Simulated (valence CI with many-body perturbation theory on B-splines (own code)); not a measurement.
# E1 transitions of Db24+

Level of theory: configuration interaction combined with many-body perturbation theory (CI+MBPT): three valence electrons over a frozen Dirac-Fock core [Xe] 4f14 5d10, a basis of 8 s, 8 p, 9 d, 9 f, 6 g, 3 h, 2 i functions for each j, with the one-electron correlation potential Σ1, the two-electron term Σ2, the three-electron term Σ3, Breit, model QED; selected CI, second order for the rest (own B-spline code, finite nucleus).

No measured spectrum was set against this ion. As an estimate, terms of the open shell hold to a few per cent of their energy, and close levels can change places; configurations with another count of f electrons can be misplaced by thousands of cm⁻¹. Core correlation moves these levels by up to 13000 cm⁻¹, and in measured spectra 5 to 20 % of such shifts remained as error; rates that hang on mixing are uncertain with them. The start configuration was taken from a lighter ion of the sequence.

Lines 151 to 200 of 225 in falling wavelength, among levels below 238980 cm⁻¹, chosen from the strongest by gf and those to the six lowest levels. Wavelengths and rates use the calculated energies, so an error of 2000 cm⁻¹ moves a line at 87.94 nm by 1.8 % and its rate by three times that or more. Electric multipoles are in the length gauge, E1 and E2 with the static RPA response of the core. Weak lines are less certain than strong ones. Lines between different terms over intervals too small for the method are left out, as are lines whose strength nearly cancels. Where a level lies close to another of its J and parity, the split of strength between their lines is uncertain. The highest levels of a list are the least certain.

Levels are named by their leading jj configuration (3d3/2^4 stands for four electrons in 3d with j = 3/2), which in mixed levels can hold well under half, so a name can repeat and another be missing. Letters in brackets count levels of one name in rising energy.

```tsv
λ vac (nm)	Upper	Lower	A (s⁻¹)	S (a.u.) with core polarisation	S without
87.94	(5f5/2^2 5f7/2) J=7/2 [b]	(5f5/2^2 6s) J=9/2	2.05e+04	5.49e-05	7.90e-05
87.25	(5f5/2 5f7/2^2) J=1/2	(5f5/2^2 6s) J=1/2	7.72e+05	5.06e-04	7.53e-04
87.06	(5f7/2^3) J=9/2	(5f5/2 5f7/2 6s) J=11/2 [b]	1.74e+04	5.66e-05	8.40e-05
85.92	(5f5/2^2 5f7/2) J=1/2	(5f5/2^2 6s) J=3/2	1.01e+05	6.32e-05	8.97e-05
85.79	(5f5/2^2 5f7/2) J=3/2 [b]	(5f5/2^2 6s) J=3/2	2.07e+04	2.58e-05	4.03e-05
85.63	(5f5/2^2 5f7/2) J=5/2 [b]	(5f5/2^2 6s) J=3/2	8.29e+02	1.54e-06	2.10e-06
84.75	(5f5/2 5f7/2^2) J=3/2 [b]	(5f5/2 5f7/2 6s) J=5/2 [a]	2.52e+05	3.03e-04	4.44e-04
83.72	(5f5/2 5f7/2^2) J=7/2 [b]	(5f5/2 5f7/2 6s) J=9/2 [a]	6.85e+04	1.59e-04	2.29e-04
82.15	(5f5/2^2 5f7/2) J=7/2 [b]	(5f5/2^2 6s) J=7/2	9.36e+02	2.05e-06	3.37e-06
81.98	(5f5/2 5f7/2^2) J=11/2 [b]	(5f5/2 5f7/2 6s) J=9/2 [a]	1.41e+05	4.59e-04	6.92e-04
81.91	(5f5/2 5f7/2^2) J=7/2 [c]	(5f5/2 5f7/2 6s) J=5/2 [b]	1.65e+05	3.59e-04	5.28e-04
81.60	(5f5/2^2 5f7/2) J=11/2 [b]	(5f5/2^2 6s) J=9/2	3.40e+04	1.09e-04	1.57e-04
80.88	(5f5/2 5f7/2^2) J=5/2 [b]	(5f5/2 5f7/2 6s) J=5/2 [a]	3.94e+04	6.17e-05	9.40e-05
80.52	(5f7/2^3) J=3/2	(5f5/2 5f7/2 6s) J=3/2 [b]	1.33e+05	1.37e-04	2.08e-04
80.10	(5f7/2^3) J=15/2	(5f5/2 5f7/2 6s) J=13/2	2.16e+04	8.77e-05	1.35e-04
79.77	(5f5/2 5f7/2^2) J=11/2 [b]	(5f5/2 5f7/2 6s) J=11/2 [a]	6.71e+04	2.02e-04	3.08e-04
78.58	(5f5/2^2 5f7/2) J=9/2 [b]	(5f5/2^2 6s) J=9/2	7.47e+04	1.79e-04	2.59e-04
78.10	(5f5/2 5f7/2^2) J=9/2 [c]	(5f5/2 5f7/2 6s) J=11/2 [b]	2.05e+05	4.82e-04	7.15e-04
76.81	(5f5/2^2 5f7/2) J=5/2 [b]	(5f5/2^2 6s) J=7/2	1.04e+04	1.40e-05	2.00e-05
76.64	(5f7/2^3) J=9/2	(5f5/2 5f7/2 6s) J=7/2 [b]	1.34e+05	2.98e-04	4.41e-04
76.20	(5f5/2 5f7/2^2) J=7/2 [a]	(5f5/2^2 6s) J=5/2	4.27e+04	7.46e-05	1.12e-04
76.14	(5f7/2^3) J=11/2	(5f5/2 5f7/2 6s) J=11/2 [b]	1.69e+05	4.43e-04	6.71e-04
75.01	(5f7/2^2 6s) J=7/2	(5f5/2 6s^2) J=5/2	8.27e+04	1.38e-04	2.09e-04
74.34	(5f7/2^3) J=9/2	(5f5/2 5f7/2 6s) J=9/2 [b]	3.54e+04	7.17e-05	1.05e-04
74.12	(5f5/2 5f7/2^2) J=7/2 [c]	(5f5/2 5f7/2 6s) J=7/2 [b]	3.44e+05	5.53e-04	8.18e-04
74.09	(5f5/2 5f7/2^2) J=3/2 [a]	(5f5/2^2 6s) J=5/2	6.80e+04	5.46e-05	8.19e-05
73.93	(5f5/2^2 5f7/2) J=9/2 [b]	(5f5/2^2 6s) J=7/2	2.49e+04	4.97e-05	7.62e-05
72.76	(5f5/2 5f7/2^2) J=7/2 [c]	(5f5/2 5f7/2 6s) J=5/2 [a]	3.59e+05	5.45e-04	8.12e-04
71.97	(5f5/2 5f7/2^2) J=7/2 [c]	(5f5/2 5f7/2 6s) J=9/2 [b]	4.20e+05	6.18e-04	9.22e-04
71.21	(5f5/2 5f7/2^2) J=9/2 [a]	(5f5/2^2 6s) J=9/2	6.17e+04	1.10e-04	1.65e-04
70.84	(5f5/2 5f7/2^2) J=3/2 [a]	(5f5/2^2 6s) J=3/2	5.76e+04	4.04e-05	6.08e-05
70.70	(5f7/2^3) J=11/2	(5f5/2 5f7/2 6s) J=13/2	4.30e+05	9.00e-04	1.35e-03
70.45	(5f5/2 5f7/2^2) J=5/2 [a]	(5f5/2^2 6s) J=5/2	1.28e+05	1.33e-04	2.00e-04
70.02	(5f5/2 5f7/2^2) J=7/2 [a]	(5f5/2^2 6s) J=9/2	1.72e+05	2.34e-04	3.47e-04
69.89	(5f5/2 5f7/2^2) J=7/2 [d]	(5f5/2 5f7/2 6s) J=5/2 [a]	1.27e+05	1.71e-04	2.49e-04
69.60	(5f5/2 5f7/2^2) J=9/2 [c]	(5f5/2 5f7/2 6s) J=7/2 [b]	8.01e+04	1.33e-04	1.97e-04
69.18	(5f7/2^2 6s) J=5/2	(5f5/2 6s^2) J=5/2	1.89e+05	1.85e-04	2.85e-04
68.99	(5f5/2 5f7/2^2) J=11/2 [a]	(5f5/2^2 6s) J=9/2	4.81e+03	9.35e-06	1.47e-05
68.92	(5f5/2 5f7/2^2) J=7/2 [b]	(5f5/2^2 6s) J=5/2	3.50e+03	4.53e-06	6.10e-06
68.32	(5f5/2 5f7/2^2) J=7/2 [c]	(5f5/2 5f7/2 6s) J=7/2 [a]	3.42e+04	4.31e-05	6.53e-05
67.70	(5f5/2 5f7/2^2) J=9/2 [c]	(5f5/2 5f7/2 6s) J=9/2 [b]	1.87e+05	2.86e-04	4.36e-04
67.62	(5f5/2 5f7/2^2) J=7/2 [c]	(5f5/2 5f7/2 6s) J=9/2 [a]	6.74e+04	8.22e-05	1.24e-04
67.51	(5f5/2 5f7/2^2) J=5/2 [a]	(5f5/2^2 6s) J=3/2	1.99e+03	1.81e-06	2.63e-06
67.37	(5f5/2 5f7/2^2) J=9/2 [a]	(5f5/2^2 6s) J=7/2	1.58e+02	2.38e-07	3.22e-07
66.30	(5f5/2 5f7/2^2) J=7/2 [a]	(5f5/2^2 6s) J=7/2	6.57e+04	7.56e-05	1.15e-04
66.23	(5f7/2^3) J=11/2	(5f5/2 5f7/2 6s) J=9/2 [b]	4.20e+04	7.23e-05	1.07e-04
65.14	(5f5/2 5f7/2^2) J=7/2 [d]	(5f5/2 5f7/2 6s) J=9/2 [a]	4.07e+05	4.44e-04	6.65e-04
65.10	(5f5/2 5f7/2^2) J=1/2	(5f5/2^2 6s) J=3/2	2.84e+03	7.74e-07	1.09e-06
64.93	(5f7/2^2 6s) J=3/2	(5f5/2 6s^2) J=5/2	1.02e+06	5.50e-04	8.23e-04
64.90	(5f5/2 5f7/2^2) J=3/2 [b]	(5f5/2^2 6s) J=5/2	1.10e+06	5.94e-04	8.95e-04
```

The calculation behind this took 2.9 min of wall time on one thread of Arm Neoverse V1. The host was shared, so the time is rough.
